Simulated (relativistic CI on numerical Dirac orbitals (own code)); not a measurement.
Slater and spin-orbit integrals, Mt CVIII

These numbers are calculated, not measured: Dirac-Coulomb-Breit CI, orbitals from a KLI potential per configuration, model QED (radiative potential, 1s self-energy scaled to tabulated hydrogen-like ionisation energies), unscaled Slater integrals (own radial code, finite nucleus).

Slater integrals F^k, G^k are unscaled and averaged over j, outside the closed core (none); ζ comes from projecting the Hamiltonian with its Breit term on Σ l·s of the shell.

- 1s2s: G^0(1s,2s) = 1.1877e+06 cm⁻¹; <r>(1s) = 0.01025, <r^2>(1s) = 0.0001521, <r>(2s) = 0.04065, <r^2>(2s) = 0.002028 (bohr units).
- 1s2p: G^1(1s,2p) = 1.0516e+06, ζ(2p) = 5.6233e+07 cm⁻¹; <r>(1s) = 0.01025, <r^2>(1s) = 0.0001521, <r>(2p) = 0.03928, <r^2>(2p) = 0.001941 (bohr units).
- 1s3s: G^0(1s,3s) = 297820 cm⁻¹; <r>(1s) = 0.01024, <r^2>(1s) = 0.0001519, <r>(3s) = 0.09917, <r^2>(3s) = 0.01141 (bohr units).

Averages of the first 10 configurations, taken without configuration mixing, which lowers the lowest level and can move excited configurations by several eV; other configurations of the list can lie among them:

```json
{"Configuration": "1s²", "Parity": "even", "States": "1", "Average energy above the lowest level (eV)": "3"}
{"Configuration": "1s2s", "Parity": "even", "States": "4", "Average energy above the lowest level (eV)": "144605"}
{"Configuration": "1s2p", "Parity": "odd", "States": "12", "Average energy above the lowest level (eV)": "151595"}
{"Configuration": "1s3s", "Parity": "even", "States": "4", "Average energy above the lowest level (eV)": "174669"}
{"Configuration": "1s3p", "Parity": "odd", "States": "12", "Average energy above the lowest level (eV)": "176746"}
{"Configuration": "1s3d", "Parity": "even", "States": "20", "Average energy above the lowest level (eV)": "178195"}
{"Configuration": "1s4s", "Parity": "even", "States": "4", "Average energy above the lowest level (eV)": "184685"}
{"Configuration": "1s4p", "Parity": "odd", "States": "12", "Average energy above the lowest level (eV)": "185542"}
{"Configuration": "1s4d", "Parity": "even", "States": "20", "Average energy above the lowest level (eV)": "186147"}
{"Configuration": "1s4f", "Parity": "odd", "States": "28", "Average energy above the lowest level (eV)": "186341"}
```

Cost: a run of the calculation behind this took 2.1 s of wall time on one thread (processor not recorded).
